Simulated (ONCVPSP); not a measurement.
Building the ONCV potential for Cr (PBE, scalar-relativistic).

chromium, optimised norm-conserving Vanderbilt (ONCV), made with ONCVPSP 4.0.1 (PBE, scalar-relativistic). Core [Ar], reference 3d3 (charge +3). Waves: s scattering state at 0.1 Ha: rc 1.20 bohr, ncon 5, nbas 10, qcut 5 1/bohr, 2 projectors, debl 2.9 Ha; p scattering state at 0.05 Ha: rc 1.25 bohr, ncon 4, nbas 9, qcut 7.3 1/bohr, 2 projectors, debl 1.9 Ha; 3d: rc 1.25 bohr, ncon 4, nbas 9, qcut 15.1 1/bohr, 1 projector. Local part: polynomial inside 0.95 bohr (lpopt 1, dvloc0 1 Ha). Core correction: Teter function, fcfact 4.75, rcfact 1.15.

All-electron outer shells of the reference configuration (PBE, scalar-relativistic, ld1.x):

```
shell  level (eV)  outermost node (bohr)  outermost maximum (bohr)
   3d      -39.12                      –                      0.80
```

(1) Is a potential produced?

Results:

(1) No. ONCVPSP 4.0.1 stopped with "ERROR pspot: first pseudo wave function has node, program will stop": the optimised pseudo-wave of the first projector has a node, so the radial equation cannot be inverted for a potential. It happened in the s channel.

Run time: the ONCVPSP run behind this lasted 0.49 s of wall time on one thread (processor not recorded).
